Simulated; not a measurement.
trans-Cu(OH)2(SMe2)2 (C4H14CuO2S2). The state is a doublet with charge 0. Geometry PBE-D4/def2-SVP, basis def2-TZVP.

```xyz
23

Cu   -0.0047    0.0051    0.1078
O     1.7683    0.5782    0.2329
H     2.3863   -0.1744    0.2472
S     0.5876   -2.4228    0.0461
C    -0.5521   -2.8069   -1.3218
C    -0.4860   -2.8400    1.4568
H    -1.4409   -2.1538   -1.1736
H    -0.8010   -3.8864   -1.3174
H    -0.0266   -2.5524   -2.2617
H    -1.3908   -2.1996    1.3693
H    -0.7243   -3.9218    1.4454
H     0.0797   -2.5953    2.3757
O    -1.7842   -0.5611    0.1332
H    -2.3983    0.1871    0.0246
S    -0.5797    2.4141   -0.2316
C     0.6739    2.6720   -1.5276
C     0.3717    2.9668    1.2197
H     1.5443    2.0394   -1.2433
H     0.9258    3.7481   -1.6040
H     0.2294    2.3277   -2.4807
H     1.2779    2.3244    1.2704
H     0.6148    4.0435    1.1265
H    -0.2713    2.8079    2.1060
```

```tsv
run	HOMO (eV)	LUMO (eV)
A	-4.13	-3.40
B	-8.41	-0.45
C	-4.49	-3.24
D	-4.25	-3.72
E	-4.01	-3.30
F	-5.85	-2.25
```

LC-ωPBE has ω = 0.4 bohr⁻¹.

HOMO and LUMO are taken over both spins.

Problem. The runs used BLYP, LC-ωPBE, LDA (SPW92), PBE, PBE0, r2SCAN. Estimate which is which.

Solution. A PBE (0 % exact exchange); B LC-ωPBE (range-separated); C r2SCAN (0 % exact exchange); D LDA (SPW92) (0 % exact exchange); E BLYP (0 % exact exchange); F PBE0 (25 % exact exchange). Exact exchange lowers occupied and raises empty levels; among semilocal functionals meta-GGAs tend to open the gap a little, and such runs are hard to tell apart. The gap grows from 0.53 eV (LDA (SPW92)) to 7.97 eV (LC-ωPBE).

Run times: 6 timed runs behind this (inputs of 23 atoms) needed 6 to 12 s of wall time each (median 8.3 s), on one NVIDIA H100 GPU, with 2 threads of AMD EPYC 7R13. Among them: PBE-D4/def2-TZVP single point, 6 s; LC-wPBE/def2-TZVP single point, 12 s. The times give a sense of scale, and aren't a controlled comparison. The hosts and some GPUs were shared, so the times are rough. The program was a development build.
